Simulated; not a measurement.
Reaction (redistribution): `C[S][GeH2][CH3]` + `OB[SiH3]` → `C[S][GeH2][SiH3]` + `CBO`

Program: an electronic-structure code. Geometries: PBE0-D4/def2-TZVP. ΔE: electronic, gas phase. CBS: MP2 limit from def2 TZ/QZ plus the TZ coupled-cluster correction, frozen cores. DFT in def2-TZVPP. For Ge outer-core shells are correlated without core-valence functions, which leaves a few kJ/mol of doubt a bond. Scalar relativity is left out up to krypton. One conformer a species, not always the lowest.

`C[S][GeH2][CH3]`:

Cartesian coordinates in Å:
```
C 1.782 -0.961 0.473
S 1.438 0.777 0.861
Ge -0.770 0.772 0.646
C -1.299 0.426 -1.200
H 2.855 -1.106 0.598
H 1.258 -1.630 1.157
H 1.517 -1.203 -0.557
H -1.226 2.165 1.109
H -1.350 -0.316 1.576
H -2.387 0.445 -1.287
H -0.875 1.187 -1.855
H -0.943 -0.554 -1.521
```

`OB[SiH3]`:

```xyz
8

O     1.128   -0.723   -1.252
B     0.659   -0.553    0.003
Si   -0.902    0.699    0.323
H     1.869   -1.334   -1.308
H     1.180   -1.152    0.912
H    -0.500    1.766    1.284
H    -2.025   -0.052    0.954
H    -1.410    1.349   -0.916
```

`C[S][GeH2][SiH3]`:

Z-matrix (Å, degrees):
```
C
S 1 1.813
H 1 1.090 2 111.7
H 1 1.090 2 106.6 3 -118.5
H 1 1.090 2 111.2 3 123.1
Ge 2 2.222 1 99.5 3 -61.9
Si 6 2.384 2 109.9 1 66.9
H 6 1.544 2 108.7 1 -55.3
H 6 1.537 2 105.4 1 -172.4
H 7 1.485 6 109.4 2 66.2
H 7 1.488 6 110.9 2 -173.1
H 7 1.487 6 109.6 2 -53.3
```

`CBO`:

Cartesian coordinates in Å:
```
C 0.111 0.950 -0.313
B -0.088 -0.435 0.374
O -0.041 -1.564 -0.377
H 0.279 0.880 -1.389
H 0.957 1.478 0.141
H -0.760 1.589 -0.133
H -0.283 -0.535 1.560
H -0.175 -2.364 0.137
```

Question: Is it downhill or uphill in electronic energy at CCSD(T)/CBS, and by how much? (Estimate.)

Answer: the program gave: Downhill: ΔE = -60.0 kJ/mol.

Question: What do these levels give: PBE-D4, r2SCAN-D4, PBE0-D4, PBE, r2SCAN, HF/def2-TZVPP, MP2/def2-TZVPP, CCSD/def2-TZVPP, HF/def2-QZVPP, MP2/def2-QZVPP, SCS-MP2/def2-QZVPP, HF/CBS(def2)? (Best estimate.)

Answer: Computed: PBE-D4 -64.2, r2SCAN-D4 -65.4, PBE0-D4 -65.0, PBE -63.2, r2SCAN -65.1, HF/def2-TZVPP -59.1, MP2/def2-TZVPP -58.5, CCSD/def2-TZVPP -57.2, HF/def2-QZVPP -59.2, MP2/def2-QZVPP -60.4, SCS-MP2/def2-QZVPP -57.5, HF/CBS(def2) -59.3 kJ/mol.

Largest T1 diagnostic among the species: 0.014.

Wall-clock times of runs on species here (8 to 12 atoms): PBE-D4/def2-TZVPP single point (4 runs), 1.2 to 3.2 s each; PBE0-D4/def2-TZVPP single point (4 runs), 1.2 to 4.4 s each; r2SCAN-D4/def2-TZVPP single point (4 runs), 2 to 5.5 s each; PBE0-D4/def2-TZVP relaxation (4 runs), 9.5 to 42 s each; CCSD(T)/def2-TZVPP single point (4 runs), 17 s to 3 min each; PBE0-D4/def2-TZVP vibrational analysis (3 runs), 39 to 74 s each. They ran on 2 to 4 threads of various AMD EPYC, Arm Neoverse and Intel Xeon processors (where recorded). Some hosts were shared with other jobs. The program was a development build.
